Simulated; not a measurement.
Problem. The mean radii <r> (bohr) of the occupied orbitals of an atom or ion are listed with their occupations. All-electron calculation, Dirac Kohn-Sham, PBE, spin-unpolarised, spherical densities, finite nucleus; Fermi nuclear charge, rms radius of each element as measured or else 0.836 A^(1/3) + 0.57 fm. Program: a radial shooting solver on a logarithmic mesh with Libxc functionals.

| orbital | occ. | <r> |
|---|---|---|
| 1s1/2 | 2 | 0.01240 |
| 2s1/2 | 2 | 0.05117 |
| 2p1/2 | 2 | 0.04100 |
| 2p3/2 | 4 | 0.05209 |
| 3s1/2 | 2 | 0.1336 |
| 3p1/2 | 2 | 0.1250 |
| 3p3/2 | 4 | 0.1448 |
| 3d3/2 | 4 | 0.1244 |
| 3d5/2 | 6 | 0.1301 |
| 4s1/2 | 2 | 0.2887 |
| 4p1/2 | 2 | 0.2858 |
| 4p3/2 | 4 | 0.3239 |
| 4d3/2 | 4 | 0.3182 |
| 4d5/2 | 6 | 0.3293 |
| 4f5/2 | 6 | 0.3131 |
| 4f7/2 | 8 | 0.3184 |
| 5s1/2 | 2 | 0.5901 |
| 5p1/2 | 2 | 0.6088 |
| 5p3/2 | 4 | 0.6891 |
| 5d3/2 | 4 | 0.7566 |
| 5d5/2 | 6 | 0.7842 |
| 6s1/2 | 2 | 1.293 |
| 6p1/2 | 2 | 1.435 |
| 6p3/2 | 4 | 1.691 |
| 5f5/2 | 3.85714 | 1.123 |
| 5f7/2 | 5.14286 | 1.159 |
| 7s1/2 | 2 | 3.391 |

Name the element and its charge. Open shells, if any, are shared by 2j + 1.

Solution. Z = 98, californium, charge +1: Cf+ in [Rn] 5f9 7s2. The 1s radius gives Z: for a bare nucleus <r> = (2 gamma + 1)/(2Z) with gamma = sqrt(1 - (Z/c)^2), 0.01223 bohr for Z = 98, and screening makes it slightly larger (0.01240 here). The occupations add up to 97, and the charge is Z minus that.

Time and hardware: the run behind this needed 0.17 s on one thread (processor not recorded).
